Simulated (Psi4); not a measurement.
C3H11AlO, charge +1, doublet, at a GFN2-xTB geometry (such geometries of metal compounds can be far from the true shape) (a state made from the parent by changing its charge; the spin is typed, not shown lowest), atoms displaced at random by about 0.03 Å a coordinate; Psi4 with HF/STO-3G, gradient.

Here is a job for Psi4.
```
memory 2 GB

molecule {
1 2
Al    0.04568506   -0.06922411   -0.03289847
C     1.27689827    1.32655709   -0.98946577
H     1.98318379    0.78856613   -1.60122782
H     1.76836409    1.90169954   -0.25724634
H     0.62355781    1.91338523   -1.68340582
C     1.20548575   -1.07144529    1.27885725
H     1.70627682   -0.34983925    1.92928830
H     1.90802265   -1.69753626    0.71562437
H     0.61020917   -1.77379919    1.87415784
C    -1.28700045   -1.11579912   -1.18281027
H    -1.89937572   -0.47480689   -1.73694787
H    -1.96490841   -1.71151815   -0.55439611
H    -0.77430144   -1.77298058   -1.85781029
O    -1.07833563    0.92136698    0.99653397
H    -2.03446273    0.91332149    0.91320452
H    -0.77056840    1.54924014    1.65249034
symmetry c1
no_reorient
no_com
}

set {
  basis sto-3g
  reference uhf
}

gradient('scf')
print_variables()
```

It wrote (shortened):

```
gradient() will perform analytic gradient computation.

   => Loading Basis Set <=

    Name: STO-3G
    Role: ORBITAL
    Keyword: BASIS

         ---------------------------------------------------------
                                   SCF
               by Justin Turney, Rob Parrish, Andy Simmonett
                          and Daniel G. A. Smith
                              UHF Reference
         ---------------------------------------------------------

  ==> Geometry <==

    Molecular point group: c1
    Full point group: C1

    Geometry (in Angstrom), charge = 1, multiplicity = 2:

       Center              X                  Y                   Z               Mass
    ------------   -----------------  -----------------  -----------------  -----------------
         AL           0.045685060000    -0.069224110000    -0.032898470000    26.981538530000
         C            1.276898270000     1.326557090000    -0.989465770000    12.000000000000
         H            1.983183790000     0.788566130000    -1.601227820000     1.007825032230
         H            1.768364090000     1.901699540000    -0.257246340000     1.007825032230
         H            0.623557810000     1.913385230000    -1.683405820000     1.007825032230
         C            1.205485750000    -1.071445290000     1.278857250000    12.000000000000
         H            1.706276820000    -0.349839250000     1.929288300000     1.007825032230
         H            1.908022650000    -1.697536260000     0.715624370000     1.007825032230
         H            0.610209170000    -1.773799190000     1.874157840000     1.007825032230
         C           -1.287000450000    -1.115799120000    -1.182810270000    12.000000000000
         H           -1.899375720000    -0.474806890000    -1.736947870000     1.007825032230
         H           -1.964908410000    -1.711518150000    -0.554396110000     1.007825032230
         H           -0.774301440000    -1.772980580000    -1.857810290000     1.007825032230
         O           -1.078335630000     0.921366980000     0.996533970000    15.994914619570
         H           -2.034462730000     0.913321490000     0.913204520000     1.007825032230
         H           -0.770568400000     1.549240140000     1.652490340000     1.007825032230

  Running in c1 symmetry.

  Rotational constants: A =      0.10001  B =      0.09008  C =      0.08413 [cm^-1]
  Rotational constants: A =   2998.21337  B =   2700.56433  C =   2522.04339 [MHz]
  Nuclear repulsion =  236.802938343907812

  Charge       = 1
  Multiplicity = 2
  Electrons    = 49
  Nalpha       = 25
  Nbeta        = 24

  ==> Algorithm <==

  SCF Algorithm Type is DF.
  DIIS enabled.
  MOM disabled.
  Fractional occupation disabled.
  Guess Type is SAD.
  Energy threshold   = 1.00e-08
  Density threshold  = 1.00e-08
  Integral threshold = 1.00e-12

  ==> Primary Basis <==

  Basis Set: STO-3G
    Blend: STO-3G
    Number of shells: 28
    Number of basis functions: 40
    Number of Cartesian functions: 40
    Spherical Harmonics?: true
    Max angular momentum: 1

   => Loading Basis Set <=

    Name: (STO-3G AUX)
    Role: JKFIT
    Keyword: DF_BASIS_SCF

  ==> Integral Setup <==

  SCF_SUBTYPE=INCORE selected. In-core MEM_DF algorithm will be used.
  Using in-core AOs.

  ==> MemDFJK: Density-Fitted J/K Matrices <==

    J tasked:                   Yes
    K tasked:                   Yes
    wK tasked:                   No
    Algorithm:                 Core
    Schwarz Cutoff:           1E-12
    Mask sparsity (%):       1.2500
    Fitting Condition:        1E-10

   => Auxiliary Basis Set <=

  Basis Set: (STO-3G AUX)
    Blend: DEF2-UNIVERSAL-JKFIT
    Number of shells: 204
    Number of basis functions: 628
    Number of Cartesian functions: 735
    Spherical Harmonics?: true
    Max angular momentum: 4

  Minimum eigenvalue in the overlap matrix is 2.2545062052E-01.
  Reciprocal condition number of the overlap matrix is 9.8187962283E-02.
    Using symmetric orthogonalization.

  ==> Pre-Iterations <==

  SCF Guess: Superposition of Atomic Densities via on-the-fly atomic UHF (no occupation information).

   -------------------------
    Irrep   Nso     Nmo
   -------------------------
     A         40      40
   -------------------------
    Total      40      40
   -------------------------

  ==> Iterations <==

                           Total Energy        Delta E     RMS |[F,P]|

   @DF-UHF iter SAD:  -426.60722376851430   -4.26607e+02   0.00000e+00
   @DF-UHF iter   1:  -431.26461991717139   -4.65740e+00   5.61525e-03 ADIIS/DIIS
   @DF-UHF iter   2:  -431.31296771607913   -4.83478e-02   1.75025e-03 ADIIS/DIIS
   @DF-UHF iter   3:  -431.31899246588790   -6.02475e-03   7.57795e-04 ADIIS/DIIS
   @DF-UHF iter   4:  -431.32082867027418   -1.83620e-03   3.19336e-04 ADIIS/DIIS
   @DF-UHF iter   5:  -431.32133392272976   -5.05252e-04   1.61472e-04 ADIIS/DIIS
   @DF-UHF iter   6:  -431.32150243912315   -1.68516e-04   9.57765e-05 DIIS
   @DF-UHF iter   7:  -431.32159895957039   -9.65204e-05   8.26747e-05 DIIS
   @DF-UHF iter   8:  -431.32167811279453   -7.91532e-05   6.57878e-05 DIIS
   @DF-UHF iter   9:  -431.32179115133300   -1.13039e-04   4.06475e-05 DIIS
   @DF-UHF iter  10:  -431.32184053893542   -4.93876e-05   1.56912e-05 DIIS
   @DF-UHF iter  11:  -431.32184477943213   -4.24050e-06   7.90872e-06 DIIS
   @DF-UHF iter  12:  -431.32184540186211   -6.22430e-07   4.14490e-06 DIIS
   @DF-UHF iter  13:  -431.32184552329477   -1.21433e-07   1.19026e-06 DIIS
   @DF-UHF iter  14:  -431.32184553103696   -7.74219e-09   4.38404e-07 DIIS
   @DF-UHF iter  15:  -431.32184553169452   -6.57565e-10   1.52210e-07 DIIS
   @DF-UHF iter  16:  -431.32184553179502   -1.00499e-10   6.35589e-08 DIIS
   @DF-UHF iter  17:  -431.32184553180554   -1.05160e-11   2.94440e-08 DIIS
   @DF-UHF iter  18:  -431.32184553181298   -7.44649e-12   8.02268e-09 DIIS
  Energy and wave function converged.

  ==> Post-Iterations <==

[...]
      40A      0.678903

    Final Occupation by Irrep:
              A
    DOCC [    24 ]
    SOCC [     1 ]
    NA   [    25 ]
    NB   [    24 ]

  @DF-UHF Final Energy:  -431.32184553181298

   => Energetics <=

    Nuclear Repulsion Energy =            236.8029383439078117
    One-Electron Energy =               -1057.0069989627857012
    Two-Electron Energy =                 388.8822150870648784
    Total Energy =                       -431.3218455318129827

  UHF NO Occupations:
  HONO-2 :   23  A 1.9992269
  HONO-1 :   24  A 1.9867267
  HONO-0 :   25  A 1.0000000
  LUNO+0 :   26  A 0.0132733
  LUNO+1 :   27  A 0.0007731
  LUNO+2 :   28  A 0.0006122
  LUNO+3 :   29  A 0.0004658

Computation Completed

Properties will be evaluated at   0.000000,   0.000000,   0.000000 [a0]

Properties computed using the SCF density matrix

 Multipole Moments:

 ------------------------------------------------------------------------------------
     Multipole            Electronic (a.u.)      Nuclear  (a.u.)        Total (a.u.)
 ------------------------------------------------------------------------------------

 L = 1.  Multiply by 2.5417464519 to convert [e a0] to [Debye]
 Dipole X            :         -0.8865643            0.5584515           -0.3281128
 Dipole Y            :          0.9554422            1.1199097            2.0753520
 Dipole Z            :         -2.2775994            2.9816288            0.7040295
 Magnitude           :                                                    2.2159425

 ------------------------------------------------------------------------------------

         ------------------------------------------------------------
                                   SCF GRAD
                          Rob Parrish, Justin Turney,
                       Andy Simmonett, and Alex Sokolov
         ------------------------------------------------------------

  ==> Geometry <==

    Molecular point group: c1
    Full point group: C1

    Geometry (in Angstrom), charge = 1, multiplicity = 2:

       Center              X                  Y                   Z               Mass
    ------------   -----------------  -----------------  -----------------  -----------------
         AL           0.045685060000    -0.069224110000    -0.032898470000    26.981538530000
         C            1.276898270000     1.326557090000    -0.989465770000    12.000000000000
         H            1.983183790000     0.788566130000    -1.601227820000     1.007825032230
         H            1.768364090000     1.901699540000    -0.257246340000     1.007825032230
         H            0.623557810000     1.913385230000    -1.683405820000     1.007825032230
         C            1.205485750000    -1.071445290000     1.278857250000    12.000000000000
         H            1.706276820000    -0.349839250000     1.929288300000     1.007825032230
         H            1.908022650000    -1.697536260000     0.715624370000     1.007825032230
         H            0.610209170000    -1.773799190000     1.874157840000     1.007825032230
         C           -1.287000450000    -1.115799120000    -1.182810270000    12.000000000000
         H           -1.899375720000    -0.474806890000    -1.736947870000     1.007825032230
         H           -1.964908410000    -1.711518150000    -0.554396110000     1.007825032230
         H           -0.774301440000    -1.772980580000    -1.857810290000     1.007825032230
         O           -1.078335630000     0.921366980000     0.996533970000    15.994914619570
         H           -2.034462730000     0.913321490000     0.913204520000     1.007825032230
         H           -0.770568400000     1.549240140000     1.652490340000     1.007825032230

  Nuclear repulsion =  236.802938343907812

  ==> Basis Set <==

  Basis Set: STO-3G
    Blend: STO-3G
    Number of shells: 28
    Number of basis functions: 40
    Number of Cartesian functions: 40
    Spherical Harmonics?: true
    Max angular momentum: 1

  ==> DFJKGrad: Density-Fitted SCF Gradients <==

    Gradient:                    1
    J tasked:                  Yes
    K tasked:                  Yes
    wK tasked:                  No
    Integrals threads:           1
    Schwarz Cutoff:          1E-12
    Fitting Condition:       1E-10

   => Auxiliary Basis Set <=

  Basis Set: (STO-3G AUX)
    Blend: DEF2-UNIVERSAL-JKFIT
    Number of shells: 204
    Number of basis functions: 628
    Number of Cartesian functions: 735
    Spherical Harmonics?: true
    Max angular momentum: 4

  -Total Gradient:
     Atom            X                  Y                   Z
    ------   -----------------  -----------------  -----------------
       1        0.048044650431     0.085275794079    -0.001024786876
       2        0.008815630635    -0.016377379888     0.057374119352
       3       -0.005293776116     0.016312559120    -0.002200701017
       4       -0.009913133331    -0.017165998602    -0.030110929307
       5       -0.001272203364     0.014546581576    -0.025514613412
       6        0.006257365357    -0.018898989386     0.026816830207
       7       -0.003921350172     0.013656634560     0.002481464416
       8       -0.000743765062    -0.013918976739    -0.007997519260
       9        0.004174408269    -0.014363570944     0.005535710971
      10       -0.046481393500    -0.020536395899    -0.060256012907
      11        0.020451809059    -0.022076733440     0.024389321474
      12       -0.014234871196    -0.005550659980     0.004448015588
      13       -0.002127700844     0.006201439882     0.005208437030
      14       -0.031114228973     0.015447573316     0.026507359014
      15        0.022712385487    -0.005192608417    -0.004188500885
      16        0.004646173320    -0.017359269236    -0.021468194388

  Variable Map:
  ----------------------------------------------------------------------------
[...]
  Array Variable Map:
  ----------------------------------------------------------------------------
[...]
[...]
```
